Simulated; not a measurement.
Values are calculated unless marked as measured or tabulated.
Species: the cadmium ion Cd+. Configuration: [Ar] 3d10 4s2 4p5.5 4d10 5s1.5 (fractional occupations, a model configuration). Level of theory: scalar-relativistic Kohn-Sham, exchange-only r2SCAN, spin-unpolarised, spherical densities, finite nucleus; meta-GGA in the generalised Kohn-Sham scheme; Fermi nuclear charge, rms radius 4.6087 fm (a radial shooting solver on a logarithmic mesh with Libxc functionals).

Unscreened Slater integrals over Kohn-Sham orbitals (hartree). Empty in this configuration: 5p.

integral      value
F0(5s,5s)   0.34225
F0(5s,4d)   0.42158
G2(5s,4d)  0.061963
F0(5s,4p)   0.43411
G1(5s,4p)  0.025108
F0(5s,4s)   0.43727
G0(5s,4s)  0.016612
F0(5s,5p)   0.30339
G1(5s,5p)   0.19666
F0(4d,4d)   0.73356
F2(4d,4d)   0.36412
F4(4d,4d)   0.23788
F0(4d,4p)   0.81913
F2(4d,4p)   0.40506
G1(4d,4p)   0.51093
G3(4d,4p)   0.31266
F0(4d,4s)   0.84430
G2(4d,4s)   0.37858
F0(4d,5p)   0.34838
F2(4d,5p)  0.088646
G1(4d,5p)  0.034322
G3(4d,5p)  0.028235
F0(4p,4p)   0.93929
F2(4p,4p)   0.49344
F0(4p,4s)   0.97718
G1(4p,4s)   0.66473
F0(4p,5p)   0.35531
F2(4p,5p)  0.065706
G0(4p,5p)  0.011732
G2(4p,5p)  0.014768
F0(4s,4s)    1.0206
F0(4s,5p)   0.35717
G1(4s,5p)  0.015951
F0(5p,5p)   0.27721
F2(5p,5p)   0.14958

Derived for the open shells (J is the average intra-shell exchange parameter used in DFT+U). 4p: J = F2/5 = 0.09869 hartree.

Timing: the calculation behind this needed 0.1 s of wall time on one thread (processor not recorded).
